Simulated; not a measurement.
System: sum formula ZnO2H2, net charge 0, singlet state. SMILES: [Zn]([OH])[OH]

Atoms: Zn1, O2, H3, O4, H5. Bonds: Zn1-O2, Zn1-O4, O2-H3, O4-H5.

Optimised bond lengths (Å) and angles (degrees) at several levels: SVWN5/def2-TZVP with the program; r2SCAN/def2-TZVP with the program; PBE0/def2-TZVP with the program.

```
coordinate  SVWN5/def2-TZVP  r2SCAN/def2-TZVP  PBE0/def2-TZVP
----------  ---------------  ----------------  --------------
Zn1-O2                1.740             1.762           1.766
O2-H3                 0.972             0.963           0.959
O2-Zn1-O4             173.7             173.7           174.7
Zn1-O2-H3             113.8             114.0           114.9
```
